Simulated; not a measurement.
The numbers below are computed, except where a source is named.
Initial-state core-level shifts of the lawrencium ion Lr2+ when its valence configuration changes from [Rn] 5f14 7s1. Level of theory: Dirac Kohn-Sham, BLYP, spin-unpolarised, spherical densities, point nucleus; open shells are shared between the two j in proportion to 2j + 1 (a radial shooting solver on a logarithmic mesh with Libxc functionals). Shifts are changes of the shell-averaged eigenvalues in eV (positive: less bound).

valence                1s       3d       4s       4f
5f13 7s2           -7.879   -8.661   -8.607   -8.631
5f13.5 6d0.5 7s1   -3.085   -3.419   -3.403   -3.415
5f14 7p1           -1.767   -1.727   -1.730   -1.728
5f13.5 7s1 7p0.5   -4.750   -5.107   -5.086   -5.097
5f13 7s1 7p1       -9.629  -10.374  -10.323  -10.346
5f13.5 7s1.5       -3.865   -4.240   -4.218   -4.230
5f14 7s0.5 7p0.5   -0.890   -0.870   -0.871   -0.871
5f12 7s1 7p2      -19.728  -21.338  -21.195  -21.240
5f13.5 6d1 7s0.5   -2.341   -2.635   -2.625   -2.637

Time and hardware: 10 timed runs behind this took 0.24 to 0.28 s of wall time each (median 0.26 s), on one thread (processor not recorded).
